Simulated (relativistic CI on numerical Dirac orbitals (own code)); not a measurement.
Inner-shell lines of Ga¹⁵⁺

Method of calculation: Dirac-Coulomb-Breit CI, KLI orbitals optimised for each configuration, QED by a radiative potential, valence Slater integrals scaled by 0.85 (own radial code, finite nucleus).

Configuration list (outside the closed core 1s2 2s2): 2p⁶3s²3p⁴, 2p⁵3s²3p⁴3d, 2p⁵3s²3p⁴4s, 2p⁵3s²3p⁴4d, 2p⁵3s3p⁵3d, 2p⁵3s3p⁵4d, 2p⁵3s3p⁵4s. Levels of other configurations are missing.

The table holds the strongest lines. The upper levels have an inner-shell vacancy. Auger decay, open to those above the ionisation limit, is not computed, and radiative decays to configurations outside the model are missing too. Absolute energies can be off by a few tenths of a per cent, so close lines can change order. LS names give the leading component, which can be well under half, for lower levels too. Brackets number the levels in order of energy.

| E (eV) | Upper | Lower | A (s⁻¹) | gA (s⁻¹) |
| --- | --- | --- | --- | --- |
| 1185.20 | 2p⁵3s²3p⁴3d ¹F°3 [84] | 2p⁶3s²3p⁴ ¹D2 [4] | 1.40e+13 | 9.77e+13 |
| 1185.52 | 2p⁵3s²3p⁴3d ³D°1 [101] | 2p⁶3s²3p⁴ ¹S0 [5] | 7.51e+12 | 2.25e+13 |
| 1185.74 | 2p⁵3s²3p⁴3d ³D°2 [78] | 2p⁶3s²3p⁴ ³P1 [3] | 8.31e+12 | 4.15e+13 |
| 1186.91 | 2p⁵3s²3p⁴3d ³F°3 [67] | 2p⁶3s²3p⁴ ³P2 [1] | 9.03e+12 | 6.32e+13 |
| 1187.93 | 2p⁵3s²3p⁴3d ¹D°2 [90] | 2p⁶3s²3p⁴ ¹D2 [4] | 1.03e+13 | 5.15e+13 |
| 1188.54 | 2p⁵3s²3p⁴3d ³P°2 [73] | 2p⁶3s²3p⁴ ³P2 [1] | 6.28e+12 | 3.14e+13 |
| 1191.04 | 2p⁵3s²3p⁴3d ³G°3 [80] | 2p⁶3s²3p⁴ ³P2 [1] | 5.21e+12 | 3.65e+13 |
| 1191.34 | 2p⁵3s²3p⁴3d ³P°1 [89] | 2p⁶3s²3p⁴ ³P0 [2] | 6.79e+12 | 2.04e+13 |
| 1202.42 | 2p⁵3s²3p⁴3d ³P°2 [132] | 2p⁶3s²3p⁴ ¹D2 [4] | 5.68e+12 | 2.84e+13 |
| 1203.26 | 2p⁵3s²3p⁴3d ³S°1 [104] | 2p⁶3s²3p⁴ ³P2 [1] | 7.86e+12 | 2.36e+13 |
| 1204.51 | 2p⁵3s²3p⁴3d ³S°1 [136] | 2p⁶3s²3p⁴ ¹D2 [4] | 1.10e+13 | 3.29e+13 |
| 1204.53 | 2p⁵3s²3p⁴3d ³D°3 [108] | 2p⁶3s²3p⁴ ³P2 [1] | 4.76e+12 | 3.33e+13 |
| 1205.20 | 2p⁵3s²3p⁴3d ³P°2 [110] | 2p⁶3s²3p⁴ ³P2 [1] | 1.02e+13 | 5.12e+13 |
| 1206.38 | 2p⁵3s²3p⁴3d ³P°1 [134] | 2p⁶3s²3p⁴ ³P1 [3] | 1.15e+13 | 3.44e+13 |
| 1207.06 | 2p⁵3s²3p⁴3d ³P°1 [134] | 2p⁶3s²3p⁴ ³P0 [2] | 6.85e+12 | 2.06e+13 |
| 1207.32 | 2p⁵3s²3p⁴3d ³F°2 [117] | 2p⁶3s²3p⁴ ³P2 [1] | 4.94e+12 | 2.47e+13 |
| 1208.10 | 2p⁵3s²3p⁴3d ³G°3 [143] | 2p⁶3s²3p⁴ ¹D2 [4] | 5.94e+12 | 4.16e+13 |
| 1210.15 | 2p⁵3s²3p⁴3d ³D°1 [158] | 2p⁶3s²3p⁴ ¹S0 [5] | 1.36e+13 | 4.07e+13 |
| 1210.43 | 2p⁵3s²3p⁴3d ³P°2 [132] | 2p⁶3s²3p⁴ ³P2 [1] | 4.62e+12 | 2.31e+13 |
| 1211.30 | 2p⁵3s²3p⁴3d ³D°2 [142] | 2p⁶3s²3p⁴ ³P1 [3] | 1.36e+13 | 6.82e+13 |
| 1211.79 | 2p⁵3s²3p⁴3d ³D°1 [141] | 2p⁶3s²3p⁴ ³P0 [2] | 1.31e+13 | 3.92e+13 |
| 1211.98 | 2p⁵3s²3p⁴3d ³P°1 [144] | 2p⁶3s²3p⁴ ³P1 [3] | 1.05e+13 | 3.16e+13 |
| 1212.33 | 2p⁵3s²3p⁴3d ¹F°3 [149] | 2p⁶3s²3p⁴ ¹D2 [4] | 2.33e+13 | 1.63e+14 |
| 1212.51 | 2p⁵3s²3p⁴3d ³S°1 [136] | 2p⁶3s²3p⁴ ³P2 [1] | 1.04e+13 | 3.12e+13 |
| 1213.38 | 2p⁵3s²3p⁴3d ¹D°2 [151] | 2p⁶3s²3p⁴ ¹D2 [4] | 1.46e+13 | 7.30e+13 |
| 1214.31 | 2p⁵3s²3p⁴3d ³D°3 [139] | 2p⁶3s²3p⁴ ³P2 [1] | 1.68e+13 | 1.17e+14 |
| 1215.27 | 2p⁵3s²3p⁴3d ³D°1 [173] | 2p⁶3s²3p⁴ ¹S0 [5] | 9.25e+12 | 2.77e+13 |
| 1215.69 | 2p⁵3s²3p⁴3d ³D°2 [142] | 2p⁶3s²3p⁴ ³P2 [1] | 4.80e+12 | 2.40e+13 |
| 1215.70 | 2p⁵3s²3p⁴3d ³P°2 [154] | 2p⁶3s²3p⁴ ¹D2 [4] | 5.98e+12 | 2.99e+13 |
| 1418.33 | 2p⁵3s²3p⁴4d ³D°3 [357] | 2p⁶3s²3p⁴ ³P2 [1] | 6.25e+12 | 4.37e+13 |
| 1418.80 | 2p⁵3s²3p⁴4d ³P°2 [358] | 2p⁶3s²3p⁴ ³P2 [1] | 8.26e+12 | 4.13e+13 |
| 1419.57 | 2p⁵3s²3p⁴4d ³P°1 [360] | 2p⁶3s²3p⁴ ³P2 [1] | 6.83e+12 | 2.05e+13 |
| 1423.52 | 2p⁵3s²3p⁴4d ³D°1 [453] | 2p⁶3s²3p⁴ ¹S0 [5] | 1.01e+13 | 3.03e+13 |
| 1424.06 | 2p⁵3s²3p⁴4d ¹F°3 [433] | 2p⁶3s²3p⁴ ¹D2 [4] | 5.13e+12 | 3.59e+13 |
| 1450.91 | 2p⁵3s²3p⁴4d ¹F°3 [483] | 2p⁶3s²3p⁴ ³P2 [1] | 4.03e+12 | 2.82e+13 |

Timing: the calculation behind this took 1.8 s (wall time) on one thread (processor not recorded).
